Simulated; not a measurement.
Spin states of [H3O3Si]+, started from a rough xTB geometry. Each multiplicity (1, 3) was relaxed separately from this start (or a copy with other small noise):

```xyz
7

O     -1.1923    -0.9381    -0.6422
Si    -0.0396    -0.1056    -0.0417
O     -0.2526     1.4313     0.1149
O      1.1892    -0.9674     0.2929
H     -2.0221    -0.6902    -0.9698
H      0.2463     2.1905     0.5195
H      2.0711    -0.9206     0.7264
```

Charge 1. Energies are electronic, without zero-point terms. Only these multiplicities were tried. The multiplicity alone is fixed; the spatial state is the one that the search reached.

Give the order of the spin states from PBE0/def2-TZVP (unrestricted).

Singlet < triplet. The singlet lies lowest; the triplet follows 95.2 kcal/mol above it.

```csv
state,ΔE (kcal/mol),<S²>,point group,bonding,Hessian
singlet,0.0,0.00,Cs,same bonds,minimum
triplet,95.2,2.01,Cs,same bonds,minimum
```

- singlet: Distances (Å): O1–Si2 1.560, O1–H5 0.964, Si2–O3 1.565, Si2–O4 1.561, O3–H6 0.963, O4–H7 0.962; angles (°): Si2–O1–H5 126.3, O1–Si2–O3 118.9, O1–Si2–O4 113.6, O3–Si2–O4 127.5, Si2–O3–H6 130.3, Si2–O4–H7 130.1.
- triplet: Distances (Å): O1–Si2 1.584, O1–H5 0.962, Si2–O3 1.697, Si2–O4 1.697, O3–H6 0.974, O4–H7 0.974; angles (°): Si2–O1–H5 127.6, O1–Si2–O3 108.1, O1–Si2–O4 108.1, O3–Si2–O4 82.8, Si2–O3–H6 122.5, Si2–O4–H7 122.4.
